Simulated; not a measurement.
Ionisation of neutral neptunium, [Rn] 5f4 6d1 7s2, to [Rn] 5f4 6d1 7s1 as the strength of local exchange is varied. Calculated with a radial shooting solver on a logarithmic mesh with Libxc functionals: Dirac Kohn-Sham, Slater X-alpha exchange (alpha = 2/3 is LDA exchange), no correlation, spin-unpolarised, spherical densities, point nucleus; open shells fill j = l - 1/2 first.

| alpha | E(Np) (hartree) | exchange (hartree) | IE (eV) | -e of the level emptied (eV) | <r> of it (bohr) |
|---|---|---|---|---|---|
| 0.648 | -28842.2020 | -450.6799 | 5.989 | 3.483 (7s1/2) | 4.100 |
| 0.667 | -28855.4195 | -464.1133 | 6.083 | 3.566 (7s1/2) | 4.081 |
| 0.876 | -29001.2230 | -612.6955 | 7.186 | 4.560 (7s1/2) | 3.874 |
| 0.885 | -29007.5185 | -619.1273 | 7.235 | 4.606 (7s1/2) | 3.866 |
| 0.935 | -29042.5189 | -654.9097 | 7.517 | 4.865 (7s1/2) | 3.819 |
| 1.011 | -29095.8018 | -709.4622 | 7.955 | 5.272 (7s1/2) | 3.749 |

NIST Atomic Spectra Database: 6.266 eV (measured). The Delta-SCF value meets it near alpha = 0.70. Spin polarisation and multiplet splitting are left out, so open shells lie too high by an amount that depends on their filling.

Beside tabulated values, note that spin-unpolarised runs miss the spin-polarisation part of the exchange energy of open shells.

Time and hardware: 12 timed runs behind this needed 0.28 to 0.31 s of wall time each (median 0.3 s), on one thread (processor not recorded).
